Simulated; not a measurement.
The plutonium ion Pu74+, 20 electrons, occupied as [Ar] 3d2.

Method: scalar-relativistic Kohn-Sham, PBE, spin-polarised, spherical densities, finite nucleus; open shells are filled with parallel spins first (spin-orbit coupling, left out, can overturn this in heavy ions); Fermi nuclear charge, rms radius 5.8948 fm; computed with a radial shooting solver on a logarithmic mesh with Libxc functionals.

Energy parts (eV):
total: -627973.71
kinetic: 772304.15
electron-nucleus: -1456100.95
Hartree: 62881.77
exchange-correlation: -7058.68

Orbitals (lengths in bohr, moments of r in powers of bohr; r(max) is where P^2 peaks):
orbital  occ.  eigenvalue (eV)      <r^2>       <r^4>    r(max)
1s up       1        -128387.6  0.0002463   1.746e-07  0.007817
1s down     1        -128387.4  0.0002463   1.745e-07  0.007817
2s up       1        -29101.14   0.003622  0.00002293   0.04660
2s down     1        -29087.15   0.003619  0.00002289   0.04659
2p up       3        -25086.76   0.003256  0.00002101   0.04000
2p down     3        -25074.68   0.003252  0.00002097   0.03998
3s up       1        -11258.13    0.02128   0.0006701    0.1285
3s down     1        -11240.01    0.02131   0.0006720    0.1286
3p up       3        -10113.84    0.02229   0.0007578    0.1303
3p down     3        -10096.28    0.02233   0.0007605    0.1304
3d up       2        -9304.466    0.01781   0.0005265    0.1049
3d down     0        -9282.031    0.01785   0.0005293    0.1050
4s up       0        -5850.499    0.07606    0.007970    0.2610
4s down     0        -5843.781    0.07618    0.007995    0.2612
4p up       0        -5398.007    0.08173    0.009314    0.2709
4p down     0        -5391.552    0.08187    0.009346    0.2711
4d up       0        -5067.484    0.07691    0.008524    0.2591
4d down     0        -5060.286    0.07708    0.008562    0.2594

The highest occupied level is 3d up at -9304.5 eV. The electron density at the nucleus is 7.981e+06 e/bohr^3 (large components only).

Run time: the run behind this needed 0.15 s of wall time on one thread (processor not recorded).
